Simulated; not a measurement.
All-electron atom: Bh3+ in [Hg] 5f14 6p5.5 6d4 6f0.5 (fractional occupations, a model configuration). Method: scalar-relativistic Kohn-Sham, r2SCAN, spin-unpolarised, spherical densities, finite nucleus; meta-GGA in the generalised Kohn-Sham scheme; Fermi nuclear charge, rms radius 5.97 fm (estimated from 0.836 A^(1/3) + 0.57 fm); computed with a radial shooting solver on a logarithmic mesh with Libxc functionals.

Unscreened Slater integrals over Kohn-Sham orbitals (cm^-1). Empty in this configuration: 7s.

integral    value
F0(6f,6f)   46829
F2(6f,6f)   25093
F4(6f,6f)   16535
F6(6f,6f)   12154
F0(6f,6d)   58331
F2(6f,6d)   18541
F4(6f,6d)  9586.1
G1(6f,6d)   13824
G3(6f,6d)  8506.9
G5(6f,6d)  6029.1
F0(6f,5f)   60491
F2(6f,5f)  6120.9
F4(6f,5f)  1909.5
F6(6f,5f)  1064.2
G0(6f,5f)  1081.7
G2(6f,5f)  1213.5
G4(6f,5f)  955.57
G6(6f,5f)  754.44
F0(6f,6p)   59582
F2(6f,6p)   11740
G2(6f,6p)  2830.5
G4(6f,6p)  2027.9
F0(6f,7s)   56355
G3(6f,7s)   15462
F0(6d,6d)  107440
F2(6d,6d)   57822
F4(6d,6d)   38887
F0(6d,5f)  133230
F2(6d,5f)   40838
F4(6d,5f)   20678
G1(6d,5f)   15924
G3(6d,5f)   13707
G5(6d,5f)   10876
F0(6d,6p)  122740
F2(6d,6p)   60566
G1(6d,6p)   67836
G3(6d,6p)   42824
F0(6d,7s)   90062
G2(6d,7s)   31802
F0(5f,5f)  240690
F2(5f,5f)  121760
F4(5f,5f)   80662
F6(5f,5f)   59718
F0(5f,6p)  175430
F2(5f,6p)   72343
G2(5f,6p)   38262
G4(5f,6p)   29765
F0(5f,7s)  102620
G3(5f,7s)  5435.5
F0(6p,6p)  150650
F2(6p,6p)   82755
F0(6p,7s)   97059
G1(6p,7s)   11833
F0(7s,7s)   80963

Derived for the open shells (J is the average intra-shell exchange parameter used in DFT+U). 6p: J = F2/5 = 16550 cm^-1. 6d: Racah B = F2/49 - 5 F4/441 = 739.1 cm^-1, C = 35 F4/441 = 3086 cm^-1, C/B = 4.18, F4/F2 = 0.673, J = (F2 + F4)/14 = 6908 cm^-1. 6f: F4/F2 = 0.659, F6/F2 = 0.484, J = (286 F2 + 195 F4 + 250 F6)/6435 = 2088 cm^-1.

The run behind this took 0.15 s (wall time) on one thread (processor not recorded).
